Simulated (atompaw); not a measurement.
**Pseudopotential generation for cerium (Ce): PAW (atompaw), PBE, scalar-relativistic.**

```
Element                 : cerium
Generator               : atompaw 4.2.0.5
Type                    : PAW
Functional              : PBE
Relativity              : scalar-relativistic
Frozen core             : [Xe]
Valence charge          : 4
Reference configuration : 4f1 5d1 6s2 6p0
Partial waves           : 6s (bound): rc 3.00 bohr; 6s channel at 4.15 Ry: rc 3.00 bohr; 6p (bound, empty): rc 3.00 bohr; 6p channel at 0.3 Ry: rc 3.00 bohr; 5d (bound): rc 2.50 bohr; 5d channel at 0.1 Ry: rc 2.50 bohr; 4f (bound): rc 1.05 bohr; 4f channel at 0.05 Ry: rc 1.05 bohr
Local potential         : vpsmatchnc scheme with l = 4 at -0.5 Ry, radius 2.95 bohr
Core correction         : smooth core density matched at 2.45 bohr
Augmentation charge     : besselshape compensation charge, radius 2.15 bohr; PAW radius 3.00 bohr; waves and projectors: custom rrkj vanderbiltortho
```

Question: Does the generator finish with these settings?

Answer: No. atompaw 4.2.0.5 stopped with "atompaw: The overlap operator has at least one negative eigenvalue!": the overlap operator built from these waves and projectors is not positive definite.

Timing: the atompaw run behind this lasted 21 s of wall time on one thread (processor not recorded).
